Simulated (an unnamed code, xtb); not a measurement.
PBE against CCSD(T) for [InH2]+, multiplicity 1. Each level is taken at its own relaxed geometries (xtb for GFN-FF, GFN1-xTB, GFN2-xTB; the unnamed code for the rest; where no basis is named, def2-TZVP with def2 ECPs; correlated levels with the program's default frozen cores; DFT functionals carry a dispersion term only where D3 is named).

The structure compared is the lowest at CCSD(T) among those that both levels reach and that pass the checks made (modes over 15 cm⁻¹, clear bonding, no singlet with degenerate open orbitals and, where defined, T1 under 0.022 for singlets or 0.03 for open shells and <S²> within 0.1 of the pure value). Its geometry at CCSD(T):

```xyz
3

In     0.0000     0.0000     0.0000
H      0.0000     0.0000     1.6683
H      0.0000     0.0000    -1.6683
```
Charge +1, spin multiplicity 1.

```
quantity                               GFN-FF  GFN1-xTB  GFN2-xTB  HF/STO-3G     HF    PBE    MP2  CCSD(T)  PBE − CCSD(T)
-------------------------------------  ------  --------  --------  ---------  -----  -----  -----  -------  -------------
mean In–H bond (Å)                      1.772     1.668     1.740      1.578  1.669  1.678  1.651    1.668         +0.010
highest mode (cm⁻¹)                         -      1969      1506       2237   2114   1981   2141     2062            -81
harmonic zero-point energy (kcal/mol)       -      6.83      4.90       7.79   7.80   7.35   7.94     7.57          -0.22
```

A dash: that level gave no like point that passes the checks, or, for GFN-FF, its modes and saddle points are not compared.

The ab initio and DFT runs are restricted. Only some starts were tried; other isomers or loose complexes may lie lower. Modes are matched by rank, not by symmetry. 

CCSD(T) is a level with limits of its own, so these are differences from it and not errors. Differences are taken before rounding.
HF/STO-3G: All electrons are treated without relativity.
CCSD(T): Frozen orbitals beyond the core potentials: 4.
GFN-FF builds its bonding topology from the geometry at which each relaxation starts.
Bonds are judged by distance (1.2 times the sum of covalent radii, 1.32 for bridging hydrogen, 1.5 where pieces are held stiffly; atoms across a flat four-ring of two O, N, S or halogen bridges, and doubly bridged s-block atoms, are not joined).
